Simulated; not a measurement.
Species: Mt V. Configuration: [Rn] 5f14 6d4 7s1 (not the ground configuration).

Calculated with a radial shooting solver on a logarithmic mesh with Libxc functionals: scalar-relativistic Kohn-Sham, BLYP, spin-polarised, spherical densities, finite nucleus; open shells are filled with parallel spins first (spin-orbit coupling, left out, can overturn this in heavy ions); Fermi nuclear charge, rms radius 6.02 fm (estimated from 0.836 A^(1/3) + 0.57 fm).

Energy parts (eV):
total: -1186070.60
kinetic: 1534126.01
electron-nucleus: -3124112.07
Hartree: 421541.41
exchange-correlation: -17625.94

Orbitals (lengths in bohr, moments of r in powers of bohr):
| orbital | occ. | eigenvalue (eV) | <r^4> | <r^2> |
|---|---|---|---|---|
| 1s up | 1 | -178529.7 | 7.404e-08 | 0.0001548 |
| 1s down | 1 | -178529.7 | 7.404e-08 | 0.0001548 |
| 2s up | 1 | -35892.98 | 9.186e-06 | 0.002259 |
| 2s down | 1 | -35892.81 | 9.186e-06 | 0.002259 |
| 2p up | 3 | -27504.18 | 0.00001057 | 0.002285 |
| 2p down | 3 | -27504.02 | 0.00001057 | 0.002285 |
| 3s up | 1 | -9574.621 | 0.0003256 | 0.01464 |
| 3s down | 1 | -9574.552 | 0.0003256 | 0.01464 |
| 3p up | 3 | -7326.800 | 0.0004639 | 0.01721 |
| 3p down | 3 | -7326.729 | 0.0004639 | 0.01721 |
| 3d up | 5 | -5879.461 | 0.0003715 | 0.01464 |
| 3d down | 5 | -5879.343 | 0.0003715 | 0.01464 |
| 4s up | 1 | -2719.638 | 0.006119 | 0.06555 |
| 4s down | 1 | -2719.494 | 0.006119 | 0.06555 |
| 4p up | 3 | -1991.369 | 0.009644 | 0.08172 |
| 4p down | 3 | -1991.237 | 0.009643 | 0.08171 |
| 4d up | 5 | -1440.242 | 0.01174 | 0.08813 |
| 4d down | 5 | -1440.086 | 0.01174 | 0.08812 |
| 4f up | 7 | -916.6722 | 0.01092 | 0.08039 |
| 4f down | 7 | -916.5228 | 0.01091 | 0.08038 |
| 5s up | 1 | -715.7278 | 0.09087 | 0.2559 |
| 5s down | 1 | -715.3940 | 0.09089 | 0.2559 |
| 5p up | 3 | -475.4206 | 0.1632 | 0.3403 |
| 5p down | 3 | -475.1190 | 0.1631 | 0.3403 |
| 5d up | 5 | -277.7141 | 0.2886 | 0.4426 |
| 5d down | 5 | -277.4011 | 0.2873 | 0.4420 |
| 5f up | 7 | -96.5140 | 0.8471 | 0.7012 |
| 5f down | 7 | -95.8890 | 0.8170 | 0.6916 |
| 6s up | 1 | -158.7196 | 1.724 | 1.108 |
| 6s down | 1 | -157.4443 | 1.684 | 1.096 |
| 6p up | 3 | -96.8845 | 4.254 | 1.721 |
| 6p down | 3 | -94.6069 | 4.143 | 1.696 |
| 6d up | 4 | -48.9793 | 15.40 | 3.193 |
| 6d down | 0 | -46.0141 | 16.19 | 3.242 |
| 7s up | 1 | -46.2576 | 39.82 | 5.361 |
| 7s down | 0 | -43.7644 | 43.51 | 5.585 |

The highest occupied level is 7s up at -46.258 eV. The density falls to 0.001 e/bohr^3 at r = 3.54 bohr. The electron density at the nucleus is 3.076e+07 e/bohr^3 (large components only). Spin moment in Bohr magnetons: 5.

Time and hardware: the calculation behind this needed 0.77 s (wall time) on one thread (processor not recorded).
